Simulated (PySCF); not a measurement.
C₅H₁₀Ge.
SMILES with atom numbers: `[CH2:1]=[CH:2][GeH:3]1[CH2:4][CH2:5][CH2:6]1` (hydrogens: H7, H8 on C1; H9 on C2; H10 on Ge3; H11, H12 on C4; H13, H14 on C5; H15, H16 on C6)

Level: CAM-B3LYP/def2-SVPD in PySCF, non-relativistic, on one gas-phase PBE0-D3(BJ)/def2-SVP geometry that isn't relaxed in the solvent. The solvent is an IEF-PCM continuum (cavity from Bondi-type radii × 1.2), and excitations are vertical TDDFT with non-equilibrium linear response and a frozen core. Only the electrostatic response of the medium enters. Spin–orbit coupling is left out although an atom past zinc is present.

Gas-phase singlets (H = HOMO, L = LUMO):

```tsv
state	E (eV)	λ (nm)	f	leading configuration
S1	6.188	200	0.004	H-1→L 76%
S2	6.555	189	0.455	H→L 96%
S3	7.029	176	0.011	H-3→L 58%
S4	7.284	170	0.020	H→L+1 66%
S5	7.348	169	0.002	H→L+2 65%
```

Q: Give the list for cyclohexane (ε = 2.017), n² = 2.04.

A: 
```csv
state,E (eV),λ (nm),f,leading configuration,change by rank (eV)
S1,6.166,201,0.006,H-1→L 76%,-0.022
S2,6.439,193,0.620,H→L 97%,-0.116
S3,7.013,177,0.016,H-3→L 57%,-0.016
S4,7.293,170,0.027,H→L+1 62%,+0.009
S5,7.329,169,0.002,H→L+2 61%,-0.019
```

Q: How do the frontier levels move from gas to cyclohexane?

A: 
| orbital | gas (eV) | solvent (eV) | change (eV) | Löwdin shares, gas | Löwdin shares, solvent |
| --- | --- | --- | --- | --- | --- |
| LUMO+2 | 1.59 | 1.65 | +0.06 | C1 18 %, Ge3 11 %, C5 10 %, H8 7 % | C1 17 %, C5 12 %, Ge3 11 %, H13 7 % |
| LUMO+1 | 1.43 | 1.48 | +0.05 | Ge3 34 %, C1 8 %, C5 7 %, C6 6 % | Ge3 36 %, C1 9 %, C5 6 %, H10 6 % |
| LUMO | 0.57 | 0.62 | +0.05 | C1 32 %, C2 26 %, Ge3 12 %, H7 5 % | C1 32 %, C2 26 %, Ge3 12 %, C4 5 % |
| HOMO | -8.63 | -8.58 | +0.05 | C4 19 %, C6 19 %, C1 16 %, Ge3 16 % | C4 19 %, C6 19 %, Ge3 16 %, C1 16 % |
| HOMO-1 | -8.97 | -8.91 | +0.06 | Ge3 18 %, C5 17 %, C6 15 %, C4 15 % | Ge3 18 %, C5 17 %, C6 15 %, C4 15 % |
| HOMO-2 | -9.87 | -9.82 | +0.05 | C2 30 %, C1 25 %, Ge3 12 %, C6 9 % | C2 30 %, C1 25 %, Ge3 12 %, C6 9 % |
| HOMO-3 | -9.97 | -9.92 | +0.05 | Ge3 22 %, C2 20 %, H10 18 %, C4 6 % | Ge3 22 %, C2 20 %, H10 17 %, C4 6 % |

The HOMO–LUMO gap goes from 9.20 to 9.20 eV.

Time: 41 s of wall time; peak memory 1.1 GiB. Hardware: Arm Neoverse V1, one thread, no GPU, shared host. This is the whole response run at CAM-B3LYP/def2-SVPD in cyclohexane, SCF included.

Shape of the structure used: `[CH2:1]=[CH:2][GeH:3]1[CH2:4][CH2:5][CH2:6]1`: C1–C2–Ge3–C4 135°.
